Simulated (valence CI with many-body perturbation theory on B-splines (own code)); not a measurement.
**Bh⁵⁷⁺: E2, M1 decay**

Calculated by valence CI with perturbative core correlation (CI+MBPT): four valence electrons over a frozen Dirac-Fock core [Kr] 4d10, a basis of 7 s, 7 p, 7 d, 7 f, 4 g, 2 h functions for each j, with the one-electron correlation potential Σ1 (screened to all orders), the two-electron term Σ2, the three-electron term Σ3, Breit, model QED; selected single and double excitations, second order for the rest, scaled by the run's own slope (own B-spline code, finite nucleus).

No measured spectrum was set against this ion. As an estimate, large intervals hold to a few tenths of a per cent, small ones and those within an open d or f shell to about a per cent. The list stops below the first excitations out of the core. The start configuration was taken from a lighter ion of the sequence.

Lines 1 to 50 of 120 in falling wavelength, among levels below 313.82 eV, chosen from the decays that carry over 1 % of a level's rate. Wavelengths and rates use the calculated energies. Electric multipoles are in the length gauge, E1 and E2 with the static RPA response of the core. Weak lines are less certain than strong ones. Lines between different terms over intervals too small for the method are left out, as are lines whose strength nearly cancels. Branching is blank where the lifetime is uncertain.

Levels are named by their leading jj configuration (3d3/2^4 stands for four electrons in 3d with j = 3/2), which in mixed levels can hold well under half, so a name can repeat and another be missing. Letters in brackets count levels of one name in rising energy.

```csv
λ vac (Å),Upper,Lower,Type,A (s⁻¹),Branch %
21160,(4f5/2^3 4f7/2) J=8,(4f5/2^3 4f7/2) J=7,M1,7.55e-01,100.0
14130,(4f5/2^3 4f7/2) J=7,(4f5/2^3 4f7/2) J=6 [a],M1,4.51e+00,100.0
3044,(4f5/2^3 4f7/2) J=3 [c],(4f5/2^3 4f7/2) J=4 [c],M1,3.70e+02,2.4
1961,(4f5/2^3 4f7/2) J=6 [a],(4f5/2^3 4f7/2) J=5 [a],M1,2.30e+03,99.1
1807,(4f5/2^4) J=2,(4f5/2^4) J=4,E2,4.08e-02,100.0
1764,(4f5/2^3 4f7/2) J=5 [b],(4f5/2^3 4f7/2) J=6 [a],M1,4.47e+02,1.3
1640,(4f5/2^3 4f7/2) J=2 [c],(4f5/2^3 4f7/2) J=1 [b],M1,3.10e+03,7.5
1452,(4f5/2^3 4f7/2) J=4 [b],(4f5/2^3 4f7/2) J=3 [b],M1,2.15e+03,9.5
1308,(4f5/2^3 4f7/2) J=5 [b],(4f5/2^3 4f7/2) J=4 [a],M1,2.25e+03,6.6
1242,(4f5/2^3 4f7/2) J=4 [b],(4f5/2^3 4f7/2) J=3 [a],M1,3.01e+02,1.3
1174,(4f5/2^3 4f7/2) J=5 [c],(4f5/2^3 4f7/2) J=4 [b],M1,2.75e+03,9.5
1159,(4f5/2^3 4f7/2) J=3 [c],(4f5/2^3 4f7/2) J=4 [b],M1,8.70e+02,5.6
1149,(4f5/2^3 4f7/2) J=4 [c],(4f5/2^3 4f7/2) J=5 [b],M1,1.96e+03,5.5
1130,(4f5/2^3 4f7/2) J=6 [b],(4f5/2^3 4f7/2) J=5 [b],M1,8.82e+02,21.8
1034,(4f5/2^2 4f7/2^2) J=6 [b],(4f5/2^2 4f7/2^2) J=6 [a],M1,2.57e+03,1.0
928.6,(4f5/2^3 4f7/2) J=5 [b],(4f5/2^3 4f7/2) J=5 [a],M1,1.91e+03,5.6
908.7,(4f5/2^3 4f7/2) J=4 [b],(4f5/2^3 4f7/2) J=4 [a],M1,2.93e+02,1.3
841.8,(4f5/2^3 4f7/2) J=5 [c],(4f5/2^3 4f7/2) J=5 [b],M1,1.36e+03,4.7
817.9,(4f5/2^3 4f7/2) J=4 [c],(4f5/2^3 4f7/2) J=3 [b],M1,1.72e+04,48.0
813.8,(4f5/2^4) J=0,(4f5/2^4) J=2,E2,9.59e+00,100.0
724.1,(4f5/2^3 4f7/2) J=6 [b],(4f5/2^3 4f7/2) J=7,M1,1.81e+03,44.7
709.6,(4f5/2^3 4f7/2) J=3 [c],(4f5/2^3 4f7/2) J=2 [b],M1,1.50e+03,9.7
707.7,(4f5/2^3 4f7/2) J=4 [b],(4f5/2^3 4f7/2) J=5 [a],M1,8.25e+02,3.6
704.0,(4f5/2^3 4f7/2) J=2 [c],(4f5/2^3 4f7/2) J=2 [b],M1,3.78e+03,9.2
688.8,(4f5/2^3 4f7/2) J=6 [b],(4f5/2^3 4f7/2) J=6 [a],M1,6.25e+02,15.4
672.8,(4f5/2^2 4f7/2^2) J=3 [b],(4f5/2^3 4f7/2) J=3 [c],M1,7.13e+03,2.5
644.6,(4f5/2^3 4f7/2) J=3 [c],(4f5/2^3 4f7/2) J=3 [b],M1,4.12e+03,26.7
614.3,(4f5/2^3 4f7/2) J=3 [c],(4f5/2^3 4f7/2) J=2 [a],M1,4.68e+03,30.3
611.8,(4f5/2^3 4f7/2) J=4 [c],(4f5/2^3 4f7/2) J=4 [a],M1,5.73e+03,16.0
610.0,(4f5/2^3 4f7/2) J=2 [c],(4f5/2^3 4f7/2) J=2 [a],M1,2.24e+03,5.4
599.6,(4f5/2^3 4f7/2) J=3 [c],(4f5/2^3 4f7/2) J=3 [a],M1,6.45e+02,4.2
595.6,(4f5/2^3 4f7/2) J=2 [c],(4f5/2^3 4f7/2) J=3 [a],M1,1.85e+03,4.5
592.3,(4f5/2^2 4f7/2^2) J=5 [b],(4f5/2^3 4f7/2) J=6 [b],M1,5.50e+03,
569.9,(4f5/2^3 4f7/2) J=5 [c],(4f5/2^3 4f7/2) J=6 [a],M1,1.20e+03,4.2
567.4,(4f5/2^2 4f7/2^2) J=4 [c],(4f5/2^3 4f7/2) J=4 [c],M1,2.78e+04,4.4
551.0,(4f5/2^2 4f7/2^2) J=3 [b],(4f5/2^3 4f7/2) J=4 [c],M1,1.27e+04,4.4
513.6,(4f5/2^3 4f7/2) J=4 [c],(4f5/2^3 4f7/2) J=5 [a],M1,4.01e+02,1.1
512.2,(4f5/2^2 4f7/2^2) J=0 [a],(4f5/2^3 4f7/2) J=1 [b],M1,2.51e+04,15.2
512.2,(4f5/2^3 4f7/2) J=5 [c],(4f5/2^3 4f7/2) J=4 [a],M1,3.16e+03,10.9
509.7,(4f5/2^3 4f7/2) J=6 [b],(4f5/2^3 4f7/2) J=5 [a],M1,7.24e+02,17.9
509.4,(4f5/2^3 4f7/2) J=3 [c],(4f5/2^3 4f7/2) J=4 [a],M1,6.09e+02,3.9
473.9,(4f5/2^2 4f7/2^2) J=5 [a],(4f5/2^3 4f7/2) J=5 [b],M1,7.60e+04,11.9
468.7,(4f5/2^2 4f7/2^2) J=4 [b],(4f5/2^3 4f7/2) J=4 [b],M1,2.96e+04,7.2
460.0,(4f5/2^2 4f7/2^2) J=6 [a],(4f5/2^3 4f7/2) J=6 [a],M1,7.18e+04,8.5
441.5,(4f5/2^3 4f7/2) J=5 [c],(4f5/2^3 4f7/2) J=5 [a],M1,2.82e+03,9.7
438.9,(4f5/2^3 4f7/2) J=1 [b],(4f5/2^4) J=0,M1,2.91e+05,92.7
437.3,(4f5/2^3 4f7/2) J=1 [a],(4f5/2^4) J=2,M1,2.23e+05,100.0
435.4,(4f5/2^2 4f7/2^2) J=4 [c],(4f5/2^3 4f7/2) J=4 [b],M1,1.32e+04,2.1
425.7,(4f5/2^2 4f7/2^2) J=3 [b],(4f5/2^3 4f7/2) J=4 [b],M1,5.55e+04,19.2
419.5,(4f5/2^3 4f7/2) J=5 [a],(4f5/2^4) J=4,M1,4.62e+05,100.0
```

Cost: the calculation behind this needed 2.2 min (wall time) on one thread of Intel Xeon at 2.3 GHz. The host was shared, so the time is rough.
